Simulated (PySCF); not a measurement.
Stepwise substitution at one centre (B CH3-SiH3). All species are isolated molecules in the gas phase. Strings in code marks are SMILES.

The four lowest singlet excitations (Tamm–Dancoff). The numbers are results of TPSSh-D3(BJ)/def2-TZVP // PBE0-D3(BJ)/def2-TZVP run with PySCF, not measurements. Excitations are Tamm–Dancoff values on a coarser integration grid. The basis has no diffuse functions, so Rydberg states are missing or too high.

| state | energy (eV) | wavelength (nm) | oscillator strength |
|---|---|---|---|
| S1 | 3.65 | 339 | 0.000 |
| S2 | 4.93 | 251 | 0.008 |
| S3 | 5.79 | 214 | 0.005 |
| S4 | 6.11 | 203 | 0.081 |

Q: Which member gives these states?
A) `CB(C)[SiH3]`
B) `CB(C)C`
C) `CB([SiH3])[SiH3]`
D) `[SiH3]B([SiH3])[SiH3]`

A: C, `CB([SiH3])[SiH3]`
